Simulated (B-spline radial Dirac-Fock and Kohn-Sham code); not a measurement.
# Ionisation of each subshell: Lr²⁶⁺

System: lawrencium as Lr²⁶⁺, 1s2 2s2 2p6 3s2 3p6 3d10 4s2 4p6 4d10 4f14 5s2 5p6 5d9; nuclear rms radius 5.9465 fm (A = 266).

Model: ΔSCF Dirac-Fock with Breit, self-energy and vacuum polarisation, finite nucleus, configuration average. Program: a radial atomic solver. Electron correlation is not included. Energies are counted from the vacuum level. Subshells whose hole state is unreliable or did not converge are left out.

All terms are in eV, carry their sign (relaxation lowers the binding energy) and add up to the binding energy; ⟨r⟩ is the mean radius of the orbital in the initial state.

```csv
subshell,−ε (Koopmans),relaxation,Breit,self-energy,vacuum polarisation,binding energy,⟨r⟩ (bohr)
K (1s),154874.9,-104.32,-718.79,-550.59,164.82,153666.0,0.011
L1 (2s),31023.7,-57.16,-95.44,-98.00,28.97,30802.0,0.047
L2 (2p1/2),30044.5,-64.04,-158.41,-15.05,5.22,29812.2,0.037
L3 (2p3/2),23209.1,-55.11,-75.98,-9.13,-0.79,23068.1,0.049
M1 (3s),8708.6,-28.10,-20.08,-23.01,6.93,8644.4,0.123
M2 (3p1/2),8257.7,-30.02,-33.41,-4.19,1.40,8191.4,0.115
M3 (3p3/2),6622.0,-25.33,-15.10,-2.57,-0.25,6578.7,0.136
M4 (3d3/2),5930.3,-29.37,-14.18,1.27,-0.28,?,0.117
N1 (4s),2897.3,-9.35,-5.17,-6.44,1.96,2878.3,0.265
N2 (4p1/2),2685.2,-9.66,-8.61,-1.07,0.39,2666.2,0.261
N3 (4p3/2),2226.7,-7.55,-3.42,-0.64,-0.09,2215.0,0.299
N4 (4d3/2),1895.4,-8.02,-2.85,0.39,-0.09,1884.8,0.292
N6 (4f5/2),1379.0,-8.69,-0.57,0.38,-0.07,1370.1,0.284
N7 (4f7/2),1356.4,-8.38,-0.02,0.30,-0.07,1348.2,0.289
O1 (5s),1177.3,-1.66,-1.52,-1.89,0.58,1172.8,0.524
O2 (5p1/2),1082.5,-1.63,-2.42,-0.29,0.11,1078.3,0.534
O3 (5p3/2),949.4,-1.18,-0.93,-0.17,-0.03,947.1,0.598
"O4,5 (5d)",790.5,-1.03,-0.50,0.08,-0.03,789.0,0.643
```

Task: Which binding energy belongs in the row of M4 (3d3/2)?

Result: 5887.8 eV, the sum of the terms in that row (to rounding).

For the deepest level, K (1s), the Breit terms make up -0.468 % of the binding energy, QED -0.251 % and orbital relaxation -0.068 %.

Spin-orbit splittings: 2p 6744.1 eV, 3p 1612.7 eV, 4p 451.2 eV, 4f 21.86 eV, 5p 131.2 eV.

Going to the tabulated ground configuration of the next ion removes an electron from O4,5 (5d), computed at 789.0 eV. NIST lists 779 ± 4 eV as the ionisation energy of this species (theoretical), -10.03 eV from the computed value. Where a p, d or f shell is open in either ion the computed value averages over both j values and all terms, while the table refers to the lowest levels; that difference holds spin-orbit splitting (largest in heavy or highly charged ions), term energies where several electrons share open shells, and correlation, and it can reach 10 % or more.
